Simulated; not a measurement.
Consider the substitution at a C–N bond: `CC(O)NC=O` + H₂Se → `CC(O)[SeH]` + `NC=O`.

Program: an electronic-structure code. Geometries: PBE0-D4/def2-TZVP. ΔE: electronic, gas phase. CBS: MP2 limit from def2 TZ/QZ plus the TZ coupled-cluster correction, frozen cores. This one scheme is used for every species. Functionals use def2-TZVPP. B3LYP here is the variant with VWN-RPA as its local correlation; programs differ in this. For Se outer-core shells are correlated without core-valence functions, which leaves a few kJ/mol of doubt a bond. Scalar relativity is left out up to krypton. Each species was taken in one conformer, which may not be the lowest.

`CC(O)NC=O`:

Cartesian coordinates in Å:
```
C 1.556 -0.332 0.176
C 0.139 -0.286 -0.356
O -0.380 -1.589 -0.559
N -0.739 0.372 0.561
C -1.670 1.281 0.174
O -1.785 1.738 -0.936
H 2.215 -0.841 -0.531
H 1.590 -0.877 1.123
H 1.940 0.678 0.333
H 0.089 0.296 -1.282
H 0.164 -2.033 -1.215
H -0.802 0.002 1.496
H -2.318 1.590 1.016
```

H₂Se:

```xyz
3

Se    0.222   -0.191   -0.618
H    -0.894    0.630   -0.137
H     0.672   -0.438    0.756
```

`CC(O)[SeH]`:

Cartesian coordinates in Å:
```
C -0.433 -0.646 0.638
C 0.281 -0.039 -0.549
O 1.484 0.589 -0.182
Se -0.823 1.261 -1.506
H -1.360 -1.132 0.332
H 0.205 -1.399 1.115
H -0.666 0.122 1.378
H 0.458 -0.805 -1.316
H 1.967 -0.011 0.397
H -1.113 2.060 -0.307
```

`NC=O`:

Z-matrix (Å, degrees):
```
N
C 1 1.351
H 1 1.003 2 121.3
H 1 1.006 2 119.3 3 -180.0
O 2 1.206 1 125.0 3 180.0
H 2 1.107 1 112.3 3 -0.0
```

| level | ΔE (kJ/mol) | difference from CCSD(T)/CBS |
| --- | --- | --- |
| PBE-D4 | 6.1 | -2.6 |
| r2SCAN-D4 | 10.5 | 1.8 |
| PBE0-D4 | 10.3 | 1.6 |
| B3LYP-D4 | 9.6 | 0.9 |
| ωB97M-V | 11.5 | 2.8 |
| B2PLYP | 9.3 | 0.6 |
| r2SCAN | 9.9 | 1.2 |
| B3LYP | 9.9 | 1.2 |
| HF/def2-TZVPP | 20.0 | 11.3 |
| MP2/def2-TZVPP | 5.9 | -2.8 |
| SCS-MP2/def2-TZVPP | 8.1 | -0.6 |
| CCSD/def2-TZVPP | 12.8 | 4.1 |
| MP2/def2-QZVPP | 4.2 | -4.5 |
| SCS-MP2/def2-QZVPP | 6.5 | -2.2 |
| HF/CBS(def2) | 19.8 | 11.1 |
| CCSD/CBS(def2) | 9.9 | 1.2 |
| CCSD(T)/CBS | 8.7 | 0 |

Largest T1 diagnostic among the species: 0.016.

From PBE to PBE0 (25 % exact exchange), in def2-TZVPP and without D4, ΔE moves by +4.0 kJ/mol. In def2-TZVPP, CCSD(T) changes the Hartree–Fock value by −8.4 kJ/mol (the triples alone add −1.2 kJ/mol) and MP2 changes it by −14.0 kJ/mol.

CCSD(T)/CBS has its own doubt, a few kJ/mol and more with outer-core shells, so smaller differences from it don't rank the levels.

Wall-clock times of runs on species here (3 to 13 atoms): PBE0-D4/def2-TZVPP single point (4 runs), 0.3 to 2.2 s each; B97M-V/def2-TZVPP single point (2 runs), 0.85 to 2.3 s each; r2SCAN-D4/def2-TZVPP single point (4 runs), 0.55 to 3.7 s each; PBE0-D4/def2-TZVP vibrational analysis (2 runs), 4.5 to 7 s each; PBE0-D4/def2-TZVP relaxation (4 runs), 1.9 to 37 s each; CCSD(T)/def2-TZVPP single point (4 runs), 1.4 s to 2.7 min each. They ran on 2 to 4 threads of various AMD EPYC, Arm Neoverse and Intel Xeon processors. The hosts were shared with other jobs. The program was a development build.
